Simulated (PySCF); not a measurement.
Species: C₆H₄FNO₂.
InChI=1S/C6H4FNO2/c7-5-1-3-6(4-2-5)8(9)10/h1-4H

Torsions of this conformer, `[O:1]=[N+:2]([O-:3])[c:4]1[cH:5][cH:6][c:7]([F:8])[cH:9][cH:10]1`: O1–N2–C4–C5 180°.

The closed-shell ground state was solved at several levels (PySCF, density fitting, gas phase, non-relativistic). Geometry: PBE0-D3(BJ)/def2-SVP; no solvent, vibrations or thermal averaging.

```json
{"level": "CAM-B3LYP/def2-SVPD", "basis functions": "241", "total energy (Eh)": "-535.4042", "HOMO (eV)": "-9.43", "LUMO (eV)": "-1.65", "gap (eV)": "7.78", "dipole (D)": "3.24"}
{"level": "HF/pcSseg-1", "basis functions": "190", "total energy (Eh)": "-532.9395", "HOMO (eV)": "-10.44", "LUMO (eV)": "1.08", "gap (eV)": "11.52", "dipole (D)": "3.46"}
{"level": "B3LYP/pcJ-1", "basis functions": "310", "total energy (Eh)": "-535.9978", "HOMO (eV)": "-7.93", "LUMO (eV)": "-2.76", "gap (eV)": "5.17", "dipole (D)": "3.22"}
```

Problem. Estimate the row for PBE0/pcSseg-1, a basis of 190 functions; the other rows only guide the guess.

Solution. Total energy -535.3581 Eh, HOMO -8.18 eV, LUMO -2.57 eV, gap 5.61 eV, dipole 3.22 D.

Problem. Over all these levels, which gives the widest orbital gap and which the narrowest?

Solution. HF/pcSseg-1 (Hartree–Fock, all exact exchange) has the widest, 11.52 eV, and B3LYP/pcJ-1 (global hybrid, 20 % exact exchange) the narrowest, 5.17 eV. Functional and basis both differ between the two, so the spread mixes both effects. The HOMO need not be the same orbital at Hartree–Fock and at DFT levels.

Problem. How far do the dipole and the HOMO energy spread over the levels?

Solution. The dipole runs from 3.22 to 3.46 D (mean 3.29 D) and the HOMO from -10.44 to -7.93 eV.

Wall times with 14 atoms in the input: HF/pcSseg-1 NMR shielding, 13 s; PBE0/pcSseg-1 NMR shielding, 24 s; B3LYP/pcJ-1 indirect spin-spin coupling, 58 s; TDDFT CAM-B3LYP/def2-SVPD, 4.8 min. They ran on one thread of Arm Neoverse V1. This isn't a like-for-like benchmark. The hosts were shared with other jobs.
